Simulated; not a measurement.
**Nudged elastic band run: AlClH6N2**

Input file:

```yaml
crystal:
  periodic: [false, false, false]
  atoms:
    - { symbol: Al, position_ang: [-0.231642, -0.504954, -0.010905] }
    - { symbol: Cl, position_ang: [-0.2699, -1.315935, 1.950787] }
    - { symbol: "N", position_ang: [1.293352, 0.222562, -0.576988] }
    - { symbol: H, position_ang: [1.445214, 0.664226, -1.481906] }
    - { symbol: H, position_ang: [2.15086, 0.218729, -0.027497] }
    - { symbol: "N", position_ang: [-1.721451, -0.573354, -0.980861] }
    - { symbol: H, position_ang: [-2.602762, -0.941579, -0.627839] }
    - { symbol: H, position_ang: [-1.818824, -0.258853, -1.944298] }
    - { symbol: H, position_ang: [0.97456, 2.542468, 0.628538] }
    - { symbol: H, position_ang: [0.934995, 3.211791, 0.975969] }
basis:
  gaussian: { orbitals: "6-31G*" }
hamiltonian:
  xc: pbe
  dispersion: d4
neb:
  order_check: false
  images: 5
  f_tol: 0.05
  max_iterations: 60
  final_atoms:
    - { symbol: Al, position_ang: [-0.05415254, 0.47927492, -0.56411243] }
    - { symbol: Cl, position_ang: [0.27272874, 1.06284232, 3.57543391] }
    - { symbol: "N", position_ang: [1.55503797, 0.06876905, -1.21940109] }
    - { symbol: H, position_ang: [1.75135131, -0.56948167, -1.98955955] }
    - { symbol: H, position_ang: [2.42274417, 0.43698307, -0.83217914] }
    - { symbol: "N", position_ang: [-1.58278935, -0.17804795, -1.21112143] }
    - { symbol: H, position_ang: [-1.68120313, -0.84215059, -1.97820599] }
    - { symbol: H, position_ang: [-2.49687507, 0.05872104, -0.82817101] }
    - { symbol: H, position_ang: [-0.13191508, 1.50598285, 0.67234239] }
    - { symbol: H, position_ang: [0.09947496, 1.24220795, 2.27997434] }
  initial_path:
    images:
      - { positions_ang: [[-0.231642, -0.504954, -0.010905], [-0.2699, -1.315935, 1.950787], [1.293352, 0.222562, -0.576988], [1.445214, 0.664226, -1.481906], [2.15086, 0.218729, -0.027497], [-1.721451, -0.573354, -0.980861], [-2.602762, -0.941579, -0.627839], [-1.818824, -0.258853, -1.944298], [0.97456, 2.542468, 0.628538], [0.934995, 3.211791, 0.975969]] }
      - { positions_ang: [[-0.14848664, -0.33471693, -0.00418837], [-0.18006132, -0.85088121, 2.16323611], [1.4236873, 0.17399843, -0.69846802], [1.69884152, 0.16995486, -1.37598479], [2.12815193, 0.48301732, -0.43285272], [-1.6926872, -0.42224654, -0.97365924], [-2.48696705, -0.95154151, -0.69880467], [-1.85507526, 0.04808279, -1.83368826], [0.64732505, 2.29054106, 0.60072027], [0.61967367, 2.65889274, 1.15868969]] }
      - { positions_ang: [[-0.06533129, -0.16447986, 0.00252825], [-0.09022264, -0.38582742, 2.37568521], [1.55402261, 0.12543487, -0.81994804], [1.95246903, -0.32431629, -1.27006357], [2.10544385, 0.74730564, -0.83820844], [-1.66392341, -0.27113908, -0.96645748], [-2.3711721, -0.96150402, -0.76977033], [-1.89132651, 0.35501857, -1.72307851], [0.32009011, 2.03861412, 0.57290253], [0.30435234, 2.10599448, 1.34141038]] }
      - { positions_ang: [[0.01782407, 0.00575721, 0.00924488], [-0.00038396, 0.07922637, 2.58813432], [1.68435791, 0.0768713, -0.94142806], [2.20609655, -0.81858743, -1.16414236], [2.08273578, 1.01159396, -1.24356417], [-1.63515961, -0.12003162, -0.95925572], [-2.25537714, -0.97146654, -0.840736], [-1.92757777, 0.66195436, -1.61246877], [-0.00714484, 1.78668717, 0.5450848], [-0.01096899, 1.55309622, 1.52413108]] }
      - { positions_ang: [[-0.00616813, 0.16359644, -0.18187422], [0.09065361, 0.40709836, 2.91723418], [1.64125126, 0.07417055, -1.03408574], [2.0545148, -0.73555218, -1.43928142], [2.19607191, 0.820057, -1.10643582], [-1.61770286, -0.1393704, -1.04321096], [-2.0639858, -0.92836122, -1.21989266], [-2.11734354, 0.46087659, -1.35103618], [-0.04873492, 1.69311907, 0.587504], [0.02584566, 1.44946679, 1.77607883]] }
      - { positions_ang: [[-0.03016034, 0.32143568, -0.37299333], [0.18169118, 0.73497034, 3.24633405], [1.59814462, 0.0714698, -1.12674341], [1.90293306, -0.65251693, -1.71442049], [2.30940804, 0.62852004, -0.96930748], [-1.6002461, -0.15870917, -1.12716619], [-1.87259447, -0.8852559, -1.59904933], [-2.3071093, 0.25979881, -1.0896036], [-0.090325, 1.59955096, 0.62992319], [0.06266031, 1.34583737, 2.02802659]] }
      - { positions_ang: [[-0.05415254, 0.47927492, -0.56411243], [0.27272874, 1.06284232, 3.57543391], [1.55503797, 0.06876905, -1.21940109], [1.75135131, -0.56948167, -1.98955955], [2.42274417, 0.43698307, -0.83217914], [-1.58278935, -0.17804795, -1.21112143], [-1.68120313, -0.84215059, -1.97820599], [-2.49687507, 0.05872104, -0.82817101], [-0.13191508, 1.50598285, 0.67234239], [0.09947496, 1.24220795, 2.27997434]] }
```

Launched with:

```bash
$ dft run input.yaml --threads 1 --pin off --max-ram 2048MiB --backend cpu --events-out ev --progress --plain --runs-dir out
```

Output, in part (warnings, iteration lines, the closing report on the highest movable image, with atoms numbered from 0):

```
NEB end point (image 0): max|allowed force component| = 2.703e-2 eV/Å (the criterion of neb.relax_end_points is 1.000e-2)
NEB end point (image 6): max|allowed force component| = 2.852e-2 eV/Å (the criterion of neb.relax_end_points is 1.000e-2)
NEB iter   1: max|band force component| = 3.337e1 eV/Å  barrier→ = 5.9977 eV  barrier← = 4.5290 eV  Δτ_max = 0.2000 Å  (188 SCF iters)
NEB iter   2: max|band force component| = 4.800e0 eV/Å  barrier→ = 2.0685 eV  barrier← = 0.5998 eV  Δτ_max = 0.2000 Å  (169 SCF iters)
NEB iter   3: max|band force component| = 2.712e0 eV/Å  barrier→ = 1.8098 eV  barrier← = 0.3411 eV  Δτ_max = 0.2000 Å  (152 SCF iters)
NEB iter   4: max|band force component| = 1.024e0 eV/Å  barrier→ = 1.7245 eV  barrier← = 0.2558 eV  Δτ_max = 0.1960 Å  (143 SCF iters)
NEB iter   5: max|band force component| = 6.098e-1 eV/Å  barrier→ = 1.6880 eV  barrier← = 0.2193 eV  Δτ_max = 0.1989 Å  (137 SCF iters)
NEB iter   6: max|band force component| = 1.783e0 eV/Å  barrier→ = 1.6800 eV  barrier← = 0.2113 eV  Δτ_max = 0.0998 Å  (139 SCF iters)
NEB iter   7: max|band force component| = 4.062e-1 eV/Å  barrier→ = 1.6630 eV  barrier← = 0.1943 eV  CI = image 4  Δτ_max = 0.1982 Å  (141 SCF iters)
NEB iter   8: max|band force component| = 6.249e-1 eV/Å  barrier→ = 1.7513 eV  barrier← = 0.2826 eV  CI = image 4  Δτ_max = 0.1001 Å  (152 SCF iters)
NEB iter   9: max|band force component| = 3.640e-1 eV/Å  barrier→ = 1.6902 eV  barrier← = 0.2214 eV  CI = image 4  Δτ_max = 0.1344 Å  (140 SCF iters)
NEB iter  10: max|band force component| = 2.854e-1 eV/Å  barrier→ = 1.6670 eV  barrier← = 0.1983 eV  CI = image 4  Δτ_max = 0.1199 Å  (137 SCF iters)
NEB iter  11: max|band force component| = 2.233e-1 eV/Å  barrier→ = 1.6607 eV  barrier← = 0.1919 eV  CI = image 4  Δτ_max = 0.1964 Å  (140 SCF iters)
NEB iter  12: max|band force component| = 4.514e-1 eV/Å  barrier→ = 1.6533 eV  barrier← = 0.1846 eV  CI = image 4  Δτ_max = 0.0993 Å  (140 SCF iters)
NEB iter  13: max|band force component| = 4.553e-1 eV/Å  barrier→ = 1.6516 eV  barrier← = 0.1829 eV  CI = image 4  Δτ_max = 0.0507 Å  (138 SCF iters)
NEB iter  14: max|band force component| = 2.912e-1 eV/Å  barrier→ = 1.6491 eV  barrier← = 0.1804 eV  CI = image 4  Δτ_max = 0.0501 Å  (143 SCF iters)
NEB iter  15: max|band force component| = 1.388e-1 eV/Å  barrier→ = 1.6469 eV  barrier← = 0.1782 eV  CI = image 4  Δτ_max = 0.0993 Å  (141 SCF iters)
NEB iter  16: max|band force component| = 1.188e-1 eV/Å  barrier→ = 1.6447 eV  barrier← = 0.1760 eV  CI = image 4  Δτ_max = 0.0997 Å  (141 SCF iters)
NEB iter  17: max|band force component| = 8.555e-2 eV/Å  barrier→ = 1.6426 eV  barrier← = 0.1739 eV  CI = image 4  Δτ_max = 0.0983 Å  (142 SCF iters)
NEB iter  18: max|band force component| = 8.232e-2 eV/Å  barrier→ = 1.6407 eV  barrier← = 0.1720 eV  CI = image 4  Δτ_max = 0.0612 Å  (141 SCF iters)
NEB iter  19: max|band force component| = 7.848e-2 eV/Å  barrier→ = 1.6397 eV  barrier← = 0.1710 eV  CI = image 4  Δτ_max = 0.0989 Å  (143 SCF iters)
NEB iter  20: max|band force component| = 1.004e-1 eV/Å  barrier→ = 1.6395 eV  barrier← = 0.1707 eV  CI = image 4  Δτ_max = 0.0269 Å  (142 SCF iters)
NEB iter  21: max|band force component| = 3.039e-2 eV/Å  barrier→ = 1.6393 eV  barrier← = 0.1706 eV  CI = image 4  Δτ_max = 0.0000 Å  (275 SCF iters)
Total energy: -22185.10841035 eV, -815.2876964739 hartree
Atom 0 at    -0.035119     0.554978    -0.327352 Å, force     0.005671    -0.002155     0.002397 eV/Å
Atom 1 at     0.367070     0.382664     2.353421 Å, force     0.005660    -0.003057     0.002775 eV/Å
Atom 2 at     1.600556     0.075523    -0.860985 Å, force    -0.019653    -0.007805    -0.003907 eV/Å
Atom 3 at     1.787053    -0.372307    -1.756602 Å, force     0.009002     0.004872     0.004133 eV/Å
Atom 4 at     2.409440     0.009111    -0.246401 Å, force     0.001606     0.001895    -0.001061 eV/Å
Atom 5 at    -1.550894    -0.126038    -0.980020 Å, force     0.000274    -0.007120    -0.004412 eV/Å
Atom 6 at    -1.661330    -1.093530    -1.280082 Å, force     0.002170    -0.004235    -0.001458 eV/Å
Atom 7 at    -2.460289     0.323127    -0.883456 Å, force    -0.001429     0.006855     0.004952 eV/Å
Atom 8 at    -0.296027     2.042973     0.371823 Å, force     0.007427     0.013240    -0.001004 eV/Å
Atom 9 at    -0.006059     1.468600     1.514654 Å, force    -0.010728    -0.002489    -0.002415 eV/Å
Dipole moment:    -0.083605    -0.134084    -0.323799 e Å
```

It converged. The profile has 2 maxima (images 2, 4) with wells between them (image 3): this band takes more than one step, which may be the mechanism or a detour left from its start path. Neighbouring images differ by up to 1.5 eV, so the band resolves the path poorly. A vibrational analysis at the climbing image gives one clearly imaginary mode, 280i cm⁻¹: a first-order saddle point. The orbitals stay closed-shell, which can raise the energy where a bond breaks towards radicals; this wasn't checked here.

Final band (atoms are numbered from 1 in the order of the input):

```tsv
image	path coordinate (Å)	energy (kcal/mol)	Al1–Cl2 (Å)	H9–H10 (Å)	Al1–H9 (Å)
0	0.00	0.0	2.12	0.76	3.34
1	1.62	0.4	2.12	0.75	2.87
2	3.25	3.2	2.13	0.75	3.00
3	4.87	2.5	2.14	0.76	2.57
4	6.49	37.8	2.72	1.31	1.66
5	7.65	34.4	3.64	1.69	1.61
6	8.81	33.9	4.19	1.65	1.61
```

The run took 2.3 min on 1 thread of AMD EPYC 9R45 96-Core Processor (Zen 5), with other jobs on the host, peak memory 0.15 GiB.
